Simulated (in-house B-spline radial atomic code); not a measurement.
# RPA and G0W0 on PBEsol: the rutherfordium ion Rf⁴⁺

Configuration [Rn] 5f14, mean-field start PBEsol. Computed with a B-spline radial code for spherical atoms: all electrons, scalar-relativistic (spin-free one-electron X2C), finite nucleus, each spin shell either full or empty, empty states to l = 9 with an (l + 1/2)⁻⁴ tail; G0W0 by contour deformation at full frequency.

Without the two-electron picture change, the correlation of inner shells comes somewhat too large for so heavy an element.

Command:
```bash
python run_gw.py task.json out
```
Settings (radii: box in bohr, nucleus in fm):
```
Z                        104
electrons                100
configuration            [Rn] 5f14
hamiltonian              x2c
method                   pbesol
lmax                     9
rms_radius               5.95324
spin_polarised           False
box_radius               11.96
intervals                67
```

Run time, properties included: 4.2 s on 1 thread of Intel(R) Xeon(R) 6975P-C, on a shared host.

Energies (hartree):

| term | value |
| --- | --- |
| mean-field total | -38516.65387 |
| Hartree-Fock functional on these orbitals | -38514.08506 |
| direct second order | -11.365 |
| second-order exchange | 2.7208 |
| SOSEX correction | 2.5459 |

**Question.** What is the RPA correlation energy, and what remains with SOSEX?

**Answer.** RPA gives -9.8627 hartree (-2.68 eV per electron); RPA + SOSEX gives -7.3168, and the second-order doubles -8.6439 hartree (no singles). SOSEX takes back 26 % of the RPA value.

Quasi-particle levels (eV):

| level | occupied | mean field | Σx - vxc | Σc | QP weight | G0W0 |
| --- | --- | --- | --- | --- | --- | --- |
| 5f | yes | -55.97 | -10.91 | ? | ? | ? |
| 6p | yes | -72.09 | -8.02 | -0.54 | 0.936 | -80.66 |
| 6d | no | -35.80 | 6.35 | -1.56 | 0.971 | -31.01 |

G0W0 = mean field + (Σx - vxc) + Σc, with Σc (partial-wave tail included) taken at the quasi-particle energy. Only the outer levels were computed. Levels of low weight are left out.

**Question.** Where does G0W0 put 5f?

**Answer.** At -65.45 eV, with Σc = 1.43 eV and a quasi-particle weight of 0.928. The tabulated removal energy is 64 ± 1.9 eV (NIST, tabulated theory); the calculation leaves out spin-orbit coupling, Breit and QED terms, and what these don't explain is the method's own error.
